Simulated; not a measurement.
`[OH][GeH2][GeH3]` + `FC1(F)O[SiH2][SiH2]1` → `[OH][GeH2][GeH2][F]` + `FC1O[SiH2][SiH2]1`  (redistribution)

Isolated molecules relaxed with PBE0-D4/def2-TZVP; ΔE leaves out vibrations. CBS: MP2 limit from def2 TZ/QZ plus the TZ coupled-cluster correction, frozen cores. Functionals use def2-TZVPP. B3LYP here is the variant with VWN-RPA as its local correlation; programs differ in this. For Ge outer-core shells are correlated without core-valence functions, which leaves a few kJ/mol of doubt a bond. Scalar relativity is left out up to krypton. Each species was taken in one conformer, which may not be the lowest.

(1) Is it downhill or uphill in electronic energy at CCSD(T)/CBS, and by how much? (Estimate.)

(2) What do these levels give: r2SCAN-D4, PBE0-D4, B3LYP-D4, r2SCAN, PBE0, HF/def2-TZVPP, SCS-MP2/def2-TZVPP, CCSD(T)/def2-TZVPP, SCS-MP2/def2-QZVPP, HF/CBS(def2), MP2/CBS(def2), CCSD/CBS(def2)? (An estimate is asked.)

Largest T1 diagnostic among the species: 0.014.

## Answers

(1) The calculation gave: Downhill: ΔE = -72.6 kJ/mol.

(2) Computed: r2SCAN-D4 -63.2, PBE0-D4 -63.1, B3LYP-D4 -73.4, r2SCAN -63.4, PBE0 -63.6, HF/def2-TZVPP -75.3, SCS-MP2/def2-TZVPP -80.4, CCSD(T)/def2-TZVPP -70.2, SCS-MP2/def2-QZVPP -83.0, HF/CBS(def2) -78.1, MP2/CBS(def2) -79.9, CCSD/CBS(def2) -74.0 kJ/mol.

Wall times of runs on species here (9 to 10 atoms): PBE0-D4/def2-TZVPP single point (4 runs), 2.7 to 3.8 s each; r2SCAN-D4/def2-TZVPP single point (4 runs), 4.4 to 6 s each; PBE0-D4/def2-TZVP relaxation (4 runs), 31 to 49 s each; CCSD(T)/def2-TZVPP single point (4 runs), 2.1 to 5 min each. They ran on 4 threads of Arm Neoverse V1 or Arm Neoverse V2 (where recorded). Some hosts were shared, and the program was a development build.
